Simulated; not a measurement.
Z-matrix (Å, degrees):
```
C
Al 1 1.942
H 1 1.095 2 110.6
H 1 1.095 2 110.6 3 -117.8
H 1 1.092 2 112.4 3 121.1
Si 2 2.450 1 124.8 3 58.9
Cl 2 2.111 1 118.4 3 -121.0
H 6 1.492 2 110.4 1 -59.1
H 6 1.488 2 112.9 1 179.9
H 6 1.492 2 110.4 1 58.8
```

Charge 0, multiplicity 1.

Question: List the PBE0/def2-TZVPP orbital energies in eV (the Gaussian-basis code of the program). (Best estimate.)

Answer: the program gave: Occupied: -2766.95, -1802.33, -1528.45, -277.76, -258.81, -197.05, -196.99, -196.96, -144.72, -114.27, -99.37, -99.36, -99.36, -74.39, -74.24, -74.15, -22.45, -19.36, -15.02, -11.66, -11.41, -11.39, -9.89, -9.82, -9.34, -9.32, -9.17, -7.55. Lowest empty: -1.59, -0.18, 0.03, 1.38, 1.40, 1.56, 2.36, 2.71.
